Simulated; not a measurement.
Cartesian coordinates in Å:
```
O 0.611 -1.473 -0.101
C 0.114 -0.274 0.048
N -0.266 0.633 -0.805
B -0.400 0.969 0.574
H 0.684 -1.659 -1.051
H -0.743 1.804 1.335
```

The species carries charge 0 and has multiplicity 1.

Problem. List the B3LYP/def2-TZVPP orbital energies in eV. (Estimate.)

Solution. The program gave: Occupied: -522.67, -389.88, -279.76, -184.39, -30.55, -26.25, -17.75, -14.35, -12.93, -12.62, -12.27, -9.86, -9.33, -7.52. Lowest empty: -0.80, 0.23, 0.25, 1.66, 1.86, 2.16, 3.80, 4.03.

B3LYP here is the variant with VWN-RPA as its local correlation; programs differ in this.
